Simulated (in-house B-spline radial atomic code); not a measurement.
A calculation on Fm II (Fm+) (with a hole in an inner shell): its settings, and results tabulated from the run. Level of theory: Dirac-Hartree-Fock, average of configuration, Fermi nucleus of rms radius 5.88517 fm; calculated with a radial B-spline atomic code at the basis-set limit.

Command:
```bash
python run_scf.py task.json out
```
Settings (nuclear radius in fm, mass in u):
```
Z                100
configuration    1s1 2s2 2p6 3s2 3p6 3d10 4s2 4p6 4d10 4f14 5s2 5p6 5d10 5f12 6s2 6p6 7s2
hamiltonian      dirac
method           hf
spin_polarised   False
nucleus          fermi
rms_radius       5.88517
atomic_mass      257.09511
speed_of_light   137.035999084
```

Output (hartree, bohr):
```
 radial grid: 80 intervals, B-splines of order 8, outer radius 60 bohr

 iter        energy (Eh)    residual
    1      -29610.783435    1.26e+00
    2      -29610.984253    1.37e-01
    3      -29611.644032    1.31e-02
    4      -29611.645215    6.73e-03
    5      -29611.645614    4.56e-04
    6      -29611.645632    3.59e-04
    7      -29611.645635    1.03e-04
    8      -29611.645636    1.84e-05
    9      -29611.645636    3.80e-06
   10      -29611.645636    7.76e-07

 total energy                    -29611.64564
 kinetic                           37222.5967
 electron-nucleus                 -78728.0475
 electron-electron                 11893.8053

 first-order corrections (not in the total)
   Gaunt                            30.9433
   retardation                      -4.0776
   frequency dependence             -0.8326
   self-energy                      31.4444
   Uehling                          -8.7135
   Wichmann-Kroll                    0.5056
   recoil                            0.0370

 orbital      occ     eigenvalue          <r>       <r^2>       <1/r>       r_max    small
 1s1/2      1.000     -5328.4811     0.011985 0.000204809     143.782    0.006898  1.56e-01
 2s1/2      2.000     -1041.2775    0.0490359  0.00292691     37.5572     0.04224  3.80e-02
 2p1/2      2.000     -1013.4565    0.0390206  0.00195668     37.5792     0.02914  3.82e-02
 2p3/2      4.000      -790.3226    0.0503915  0.00309872      25.362     0.03916  3.10e-02
 3s1/2      2.000      -274.5852     0.128027   0.0189386     13.5146      0.1195  1.32e-02
 3p1/2      2.000      -260.1422     0.119251   0.0167431     13.4433      0.1096  1.32e-02
 3p3/2      4.000      -207.0471     0.139483   0.0226665     10.2052      0.1292  1.11e-02
 3d3/2      4.000      -182.6707     0.119662   0.0168174     10.1013      0.0986  1.10e-02
 3d5/2      6.000      -172.4526     0.125531   0.0183806     9.50472      0.1037  1.05e-02
 4s1/2      2.000       -75.7412     0.275812    0.086025     5.78809      0.2647  4.95e-03
 4p1/2      2.000       -68.6905     0.271995   0.0843565     5.68978      0.2591  4.86e-03
 4p3/2      4.000       -54.0492     0.309363    0.108781     4.61044      0.2954  4.10e-03
 4d3/2      4.000       -42.3760     0.302769    0.105601     4.43594       0.282  3.88e-03
 4d5/2      6.000       -39.7344     0.313705    0.113133     4.22573      0.2922  3.69e-03
 4f5/2      6.000       -24.2465     0.296368     0.10192     3.97825      0.2438  3.32e-03
 4f7/2      8.000       -23.5163      0.30158    0.105379     3.89955      0.2482  3.24e-03
 5s1/2      2.000       -18.4618     0.563281    0.354706      2.6002      0.5388  1.68e-03
 5p1/2      2.000       -15.4005     0.578638    0.376079     2.49407       0.548  1.58e-03
 5p3/2      4.000       -11.6133     0.656158    0.483306     2.08945      0.6189  1.30e-03
 5d3/2      4.000        -6.8985      0.71693    0.584028     1.86958      0.6539  1.08e-03
 5d5/2      6.000        -6.3115     0.744318    0.629341     1.78501       0.677  1.01e-03
 5f5/2      5.143        -1.0505      1.00745     1.22135     1.31002      0.7909  5.81e-04
 5f7/2      6.857        -0.9615      1.03974     1.30671     1.27034      0.8076  5.51e-04
 6s1/2      2.000        -3.1554      1.24213     1.72695     1.08693       1.133  4.12e-04
 6p1/2      2.000        -2.1198      1.36119      2.0872    0.982351       1.215  3.44e-04
 6p3/2      4.000        -1.4618      1.62415     2.97934     0.79549       1.421  2.37e-04
 7s1/2      2.000        -0.4725      3.43327     13.2201     0.36305       2.987  4.80e-05
```

Run time, properties included: 2.2 s on 1 thread of Arm Neoverse V1, on a shared host.

For the Dirac Hamiltonian the kinetic term is c α·p + (β - 1)c².
